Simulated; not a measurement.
Reactions of FGeH₃OSi (`[F][Ge][O][SiH3]`).

Program: an electronic-structure code. Geometries: PBE0-D4/def2-TZVP. ΔE: electronic, gas phase. CCSD(T)/CBS is the MP2 limit (def2-TZVPP, def2-QZVPP) plus CCSD(T) − MP2 in def2-TZVPP, frozen cores. This one scheme is used for every species. Elements past krypton have def2 core potentials. For Ge, In, Se outer-core shells are correlated without core-valence functions, which leaves a few kJ/mol of doubt a bond. Scalar relativity is left out up to krypton. One conformer a species, not always the lowest.

Task: Order these by ΔE at CCSD(T)/CBS, lowest first. (Best estimate.)
A. `[F][Ge][O][SiH3]` + `C[NH][AlH][F]` → `C[N]([SiH3])[AlH][F]` + `[OH][Ge][F]`
B. `[F][Ge][O][SiH3]` + `B[Se][SiH2]C` → `B[Se][SiH2][SiH3]` + `C[O][Ge][F]`
C. `[F][Ge][O][SiH3]` + `C#C[SeH]` → `C#C[Se][SiH3]` + `[OH][Ge][F]`
D. `[F][Ge][O][SiH3]` + H₂ → `[F][GeH]` + `O[SiH3]`
E. `[F][Ge][O][SiH3]` + `[OH][In]([Cl])[O][SiH3]` → `[SiH3][O][In]([Cl])[O][SiH3]` + `[OH][Ge][F]`
F. `[F][Ge][O][SiH3]` + CH₃SH → `C[S][Ge][F]` + `O[SiH3]`
G. `[F][Ge][O][SiH3]` + H₂ → SiH₄ + `[OH][Ge][F]`

Result: E (-0.05 eV), F (+0.14 eV), C (+0.32 eV), A (+0.49 eV), G (+0.79 eV), D (+1.28 eV), B (+2.01 eV).

Largest T1 diagnostic: 0.015, for `[OH][In]([Cl])[O][SiH3]`.

Wall times of runs on species here (2 to 12 atoms): PBE0-D4/def2-TZVPP single point (17 runs), 0.05 to 18 s each; PBE0-D4/def2-TZVP vibrational analysis (14 runs), 0.15 s to 4.5 min each. They ran on 2 to 4 threads of various AMD EPYC, Arm Neoverse and Intel Xeon processors (where recorded). Some hosts were shared, so the times are rough. The program was a development build.
